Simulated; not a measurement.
Basis sets compared for Hf(C7H7)(C5H4Me) (C₁₃H₁₄Hf). Charge 0, multiplicity 1. Geometry PBE-D4/def2-SVP. The program on 4 threads of Arm Neoverse V1 on a shared host; times are rough, and most runs start from earlier orbitals.

```xyz
28

Hf   -0.2613    0.1922   -0.3767
C    -1.7881   -1.4643    0.2150
C    -1.6285   -0.5764    1.3389
C    -1.6637    0.8641    1.3573
C    -1.8629    1.7718    0.2566
C    -2.0766    1.4636   -1.1343
C    -2.1458    0.1723   -1.7677
C    -2.0183   -1.1310   -1.1673
H    -1.6265   -2.5315    0.4267
H    -1.3587   -1.0577    2.2906
H    -1.4198    1.3325    2.3221
H    -1.7524    2.8397    0.4949
H    -2.1106    2.3287   -1.8131
H    -2.2253    0.1844   -2.8649
H    -2.0104   -1.9781   -1.8685
C     1.9869   -0.3890    0.6053
C     2.1454   -1.0373    1.9514
C     1.8878   -1.0616   -0.6580
C     1.8390   -0.0785   -1.6983
C     1.9046    1.2116   -1.0848
C     1.9934    1.0193    0.3316
H     1.7246   -0.4092    2.7609
H     3.2201   -1.2009    2.1841
H     1.6451   -2.0248    1.9920
H     1.8666   -2.1504   -0.7984
H     1.7714   -0.2802   -2.7753
H     1.8962    2.1774   -1.6064
H     2.0678    1.8133    1.0865
```

In the def2 sets Hf takes a core potential; there is no spin–orbit coupling.

Binding counts from free atoms (Hf triplet, C triplet, H doublet) in the same basis, without a counterpoise term.

```csv
level,functions,energy (Eh),HOMO (eV),LUMO (eV),binding per atom (eV),wall time
PBE-D4/def2-SVP,284,-550.9044,-4.28,-1.89,5.14,9 s
PBE0-D4/def2-SVP,284,-550.9322,-5.11,-0.95,5.06,15 s
```

**Question.** Estimate the rows for PBE-D4/def2-TZVP, PBE0-D4/def2-TZVP (with forces).

**Answer.** 
```json
{"level": "PBE-D4/def2-TZVP", "functions": "527", "energy (Eh)": "-551.4436", "HOMO (eV)": "-4.29", "LUMO (eV)": "-1.91", "binding per atom (eV)": "5.08", "wall time": "18 s"}
{"level": "PBE0-D4/def2-TZVP (with forces)", "functions": "527", "energy (Eh)": "-551.4672", "HOMO (eV)": "-5.06", "LUMO (eV)": "-0.94", "binding per atom (eV)": "5.00", "wall time": "63 s"}
```
